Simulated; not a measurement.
Species: Eu4+. Configuration: [Kr] 4d10 4f5 5s1 5p6 6p1 (not the ground configuration). Method: scalar-relativistic Kohn-Sham, LDA (Slater exchange, VWN5 correlation), spin-polarised, spherical densities, finite nucleus; open shells are filled with parallel spins first (spin-orbit coupling, left out, can overturn this in heavy ions); Fermi nuclear charge, rms radius 5.1115 fm; computed with a radial shooting solver on a logarithmic mesh with Libxc functionals.

Local quantities along the radius. ELF = 1/(1 + alpha^2) is the electron localisation function; alpha = (tau - tau_W)/tau_unif compares the Pauli kinetic energy density with that of the uniform gas (summed over spins). tau is taken from the large components.

```
   r/bohr * ELF (the largest magnitude, 0.999, reaches the edge; | marks zero)
0.0007986 |                                                      *
 0.001074 |                                                      *
 0.001455 |                                                      *
 0.001956 |                                                      *
  0.00263 |                                                      *
 0.003565 |                                                      *
 0.004793 |                                                      *
 0.006496 |                                                      *
 0.008733 |                                                      *
  0.01174 |                                                     *
  0.01591 |                                                *
  0.02139 |                                   *
  0.02876 |                   *
  0.03898 |                    *
  0.05241 |                                  *
  0.07047 |                                        *
   0.0955 |                            *
   0.1284 |                  *
    0.174 |                                 *
    0.234 |                                       *
   0.3145 |                 *
   0.4263 |                     *
   0.5731 |                                        *
   0.7706 |                            *
    1.044 |                *
    1.404 |                                *
    1.888 |                       *
    2.558 |   *
     3.44 |                  *
    4.662 |            *
    6.267 |*
```

On this mesh the ELF has minima near r = 0.033, 0.13, 0.37, 1.0, 2.6 bohr, which separate the shells, and maxima near 0.070 (0.74), 0.23 (0.73), 0.57 (0.74), 1.6 (0.62), 4.0 (0.38).

Run time: the run behind this took 0.33 s of wall time on one thread (processor not recorded).
